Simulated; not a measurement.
A structure relaxed at PBE0-D4/def2-TZVP, charge 0, multiplicity 1:

Cartesian coordinates in Å:
```
F -2.318 0.132 -0.604
Si -1.406 0.412 0.683
C 0.201 -0.548 0.465
F 0.936 -0.349 1.653
Si 1.271 -0.054 -1.020
H -2.131 -0.055 1.887
H -1.134 1.867 0.759
H -0.026 -1.620 0.392
H 1.582 1.396 -0.947
H 2.531 -0.839 -1.013
H 0.495 -0.342 -2.254
```

Problem. Give its formula and SMILES.

Solution. CH6F2Si2, `F[SiH2]C(F)[SiH3]`.

Problem. Summarise the bond lengths by kind.

Solution. 1 × F–Si 1.602 Å; 2 × C–Si 1.885 to 1.896 Å; 5 × H–Si 1.481 to 1.486 Å; 1 × C–F 1.411 Å; 1 × C–H 1.098 Å.

Program: an electronic-structure code.

Wall-clock time of a run on this molecule (11 atoms): PBE0-D4/def2-TZVP relaxation, 26 s. It ran on 4 threads of Arm Neoverse V1. The host was shared with other jobs. The program was a development build.
